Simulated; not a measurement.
`CB([SiH3])Cl` + H₂ → `[SiH3]BCl` + CH₄ at 298.15 K and 1 bar (hydrogenolysis of a B–C bond).

Computed with an electronic-structure code on PBE0-D4/def2-TZVP structures; ΔE is electronic, products minus reactants. CCSD(T)/CBS adds triple-zeta CCSD(T) − MP2 to the extrapolated MP2 energy (def2 sets, frozen cores). This one scheme is used for every species.

```tsv
species	CCSD(T)/CBS energy (Eh)	H − E (kJ/mol)	S (J/(mol·K))
`CB([SiH3])Cl`	-815.34368	193.8	359.2
H₂	-1.17544	35.1	130.4
`[SiH3]BCl`	-776.06195	115.2	310.7
CH₄	-40.46206	127.4	186.2
```

H − E and S are ideal-gas, rigid-rotor, harmonic terms from PBE0-D4/def2-TZVP, for one conformer and one mirror image of each species. For small species the MP2-based limit differs from directly extrapolated CCSD(T) by up to some mEh (0.8 for H₂); such offsets cancel only in part. 1 Eh = 2625.50 kJ/mol, R = 8.31446 J/(mol·K).

**Question.** By hand: ΔE, ΔH, ΔS and ΔG.

**Answer.** ΔE = (-776.06195) + (-40.46206) − (-815.34368) − (-1.17544) = -0.00489 Eh = -12.8 kJ/mol. Δ(H − E) = 115.2 + 127.4 − 193.8 − 35.1 = 13.7, so ΔH = 0.9 kJ/mol. ΔS = 310.7 + 186.2 − 359.2 − 130.4 = 7.3 J/(mol·K). ΔG = 0.9 − 298.15 × (7.3)/1000 = -1.3 kJ/mol.

**Question.** By hand: the equilibrium constant, and the temperature at which ΔG would vanish if ΔH and ΔS stayed fixed.

**Answer.** log₁₀ K = −ΔG/(RT ln 10) = 0.2. ΔG = 0 at ΔH/ΔS = 123 K, though so small a ΔH makes that figure unsure.

TΔS isn't small against ΔH here. The sign of ΔG lies within the doubt. A doubt of 5 kJ/mol in ΔE shifts log₁₀ K by 0.9 here. Other conformers and mirror images would add mixing entropy, several J/(mol·K) or more a flexible species. Modes under 60 cm⁻¹, often nearly free rotors, make the harmonic entropy too high. These are equilibria of isolated gas molecules and say nothing of rates. Largest T1 diagnostic: 0.014 (customary marks: 0.02 for closed shells, 0.045 for open ones).

Wall times of runs on species here (2 to 10 atoms): PBE0-D4/def2-TZVP vibrational analysis (4 runs), 0.15 s to 7.9 min each; PBE0-D4/def2-TZVP relaxation (4 runs), 0.15 s to 4.2 min each. They ran on 2 threads of AMD EPYC 7R13 (where recorded). Some hosts were shared, and the program was a development build.
